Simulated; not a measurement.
All-electron atom: the platinum ion Pt4+ in [Xe] 4f14 5d6. All-electron calculation, Dirac Kohn-Sham, PBEsol, spin-unpolarised, spherical densities, point nucleus; open shells are shared between the two j in proportion to 2j + 1. Program: a radial shooting solver on a logarithmic mesh with Libxc functionals.

Normalised radial functions P(r) = r R(r) (large component), r in bohr:

```
   r/bohr * 4f5/2, o 5p1/2 (the largest magnitude, 1.41, reaches the edge; | marks zero, & curves that meet)
 0.001007                             &
 0.001576                             &
 0.002467                             &
 0.003862                             *o
 0.006044                             *o
 0.009461                             * o
  0.01481                             *   o
  0.02318                             *    o
  0.03628                             *     o
  0.05678                             |* o
  0.08887                        o    |  *
   0.1391                     o       |        *
   0.2177                             |  o               *
   0.3407                             |           o              *
   0.5333                         o   |                       *
   0.8347       o                     |            *
    1.307             o               |   *
    2.045                         o   |*
    3.201                             &
     5.01                             &
    7.841                             &
```

4f5/2: eigenvalue -123.23 eV, 0 radial nodes, <r> = 0.512 bohr, 90 % of the charge inside 0.825 bohr. 5p1/2: eigenvalue -117.25 eV, 3 radial nodes at r = 0.0681, 0.202, 0.497 bohr, <r> = 1.02 bohr, 90 % of the charge inside 1.47 bohr.

Run time: the run behind this took 0.24 s (wall time) on one thread (processor not recorded).
